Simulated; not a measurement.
`C[S+](C)[Cu-][N]([SiH3])[SiH3]` → 2 C• + Cu• + 12 H• + N• + S• + 2 Si•  (atomization)

Gas-phase electronic energies from the program, PBE0-D4/def2-TZVP geometries. CCSD(T)/CBS adds triple-zeta CCSD(T) − MP2 to the extrapolated MP2 energy (def2 sets, frozen cores). This one scheme is used for every species, atoms too. DFT in def2-TZVPP. HSE06 is defined as in plane-wave codes. No spin–orbit coupling; open shells (•) take unrestricted orbitals. Spin–orbit coupling would lower the free atoms: a little for C, S, Si. Scalar relativity is left out up to krypton. Each species was taken in one conformer, which may not be the lowest.

| level | ΔE (eV) |
| --- | --- |
| PBE-D4 | 65.70 |
| BLYP-D4 | 64.91 |
| r2SCAN0-D4 | 64.55 |
| HSE06-D4 | 64.87 |
| B2PLYP | 64.39 |
| revPBE | 62.94 |
| PBE0 | 64.38 |
| CCSD/def2-TZVPP | 62.59 |

Q: What does CCSD(T)/CBS give? (Estimate.)

A: the program gave: +65.39 eV. The listed levels differ from it by 0.31, -0.48, -0.84, -0.52, -1.00, -2.45, -1.01, -2.80 eV.

Largest T1 diagnostic among the species: 0.022.

From BLYP to BHLYP (50 % exact exchange), in def2-TZVPP and without D4, ΔE moves by −0.71 eV: exact exchange takes away binding that semilocal exchange gives to molecules. In def2-TZVPP, CCSD(T) changes the Hartree–Fock value by +16.27 eV (the triples alone add +0.96 eV) and MP2 changes it by +16.78 eV; breaking electron pairs costs correlation energy, which Hartree–Fock lacks.

For atomizations the MP2-based limit and the directly extrapolated one differ by several kJ/mol either way, and by 10 to 25 for some Ge, Se and Sn compounds, so smaller differences from it don't rank the levels.

Wall-clock times of runs on species here (19 atoms): BLYP-D4/def2-TZVPP single point, 6 s; PBE-D4/def2-TZVPP single point, 7.5 s; r2SCAN0-D4/def2-TZVPP single point, 8 s; PBE0-D4/def2-TZVPP single point, 8.5 s; PBE0-D4/def2-TZVP relaxation, 2.7 min. They ran on one NVIDIA H100 GPU, with 2 threads (processor not recorded). Some GPUs were shared with other jobs. The program was a development build.
